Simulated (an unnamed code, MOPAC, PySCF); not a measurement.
Mg2Cp2, neutral singlet in the gas phase. The geometry has D5h symmetry (within 0.05 Å) and had no frequency check at the DFT level, so a distortion to lower symmetry isn't ruled out.

Z-matrix (Å, degrees):
```
Mg
C 1 2.3851
H 2 1.0981 1 121.55
C 2 1.4304 3 126.00 1 -90.65
H 4 1.0981 2 126.00 3 0.01
C 4 1.4304 5 125.99 2 178.73
H 6 1.0981 4 125.99 5 0.01
C 6 1.4304 7 126.00 4 178.74
H 8 1.0981 6 125.99 7 -0.01
C 8 1.4304 9 126.00 6 178.73
H 10 1.0981 8 126.00 9 -0.01
Mg 1 2.7562 2 149.44 3 -0.23
C 12 2.3850 1 149.55 2 72.20
H 13 1.0981 12 121.55 1 0.02
C 13 1.4304 14 126.00 12 90.65
H 15 1.0981 13 125.99 14 -0.02
C 15 1.4304 16 126.00 13 -178.73
H 17 1.0981 15 125.99 16 -0.02
C 17 1.4304 18 125.99 15 -178.75
H 19 1.0981 17 126.00 18 0.01
C 19 1.4304 20 125.99 17 -178.74
H 21 1.0981 19 126.00 20 0.02
```
Charge 0, multiplicity 1.

All levels are single points at this geometry (PBE-D3(BJ)/def2-SVP); Pople sets use spherical d functions. Orbital energies aren't observables, and empty levels follow the basis.

```
level                             HOMO (eV)  LUMO (eV)  gap (eV)  dipole (D)  vertical IE, Delta-SCF (eV)
--------------------------------  ---------  ---------  --------  ----------  ---------------------------
B3LYP-D3(BJ)/def2-SVPD in unnamed     -5.71      -0.81      4.90        0.01                         7.64
PBE-D3(BJ)/def2-SVPD in unnamed       -5.09      -1.29      3.79        0.01                         7.48
HF/STO-3G in PySCF                    -4.12       8.17     12.29        0.03                            –
PM3 in MOPAC                          -8.13      -0.90      7.23        0.01                            –
PM6 in MOPAC                          -8.37      -0.53      7.84        0.04                            –
PM7 in MOPAC                          -8.79       1.31     10.10        0.04                            –
```

The unnamed code is an electronic-structure program.
